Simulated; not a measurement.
Computed with an electronic-structure code on PBE0-D4/def2-TZVP structures; ΔE is electronic, products minus reactants. CBS: MP2 limit from def2 TZ/QZ plus the TZ coupled-cluster correction, frozen cores. DFT in def2-TZVPP. Elements past krypton have def2 core potentials. For Sb outer-core shells are correlated without core-valence functions, which leaves a few kJ/mol of doubt a bond. One conformer a species, not always the lowest.

`[SiH3][CH2][SbH2]` + `F[SiH2]CS` → `SC[SiH2][SbH2]` + `FC[SiH3]`  (redistribution)

CCSD(T)/CBS gives +200.2 kJ/mol.

Task: Another level gave +194.4 kJ/mol. Which?
A. MP2/def2-TZVPP
B. B2PLYP/def2-TZVPP
C. r2SCAN/def2-TZVPP
D. PBE0/def2-TZVPP

Result: B. B2PLYP 194.4, r2SCAN 187.8, PBE0 176.7, MP2/def2-TZVPP 210.8 kJ/mol.

Largest T1 diagnostic among the species: 0.013.

From PBE to PBE0 (25 % exact exchange), in def2-TZVPP and without D4, ΔE moves by +8.6 kJ/mol.

CCSD(T)/CBS has its own doubt, a few kJ/mol and more with outer-core shells, so smaller differences from it don't rank the levels.

Wall times of runs on species here (8 to 11 atoms): PBE0-D4/def2-TZVPP single point (4 runs), 1.7 to 4.5 s each; CCSD(T)/def2-TZVPP single point (4 runs), 23 s to 4.2 min each. They ran on 2 to 4 threads of various AMD EPYC and Arm Neoverse processors. The hosts were shared, and the program was a development build.
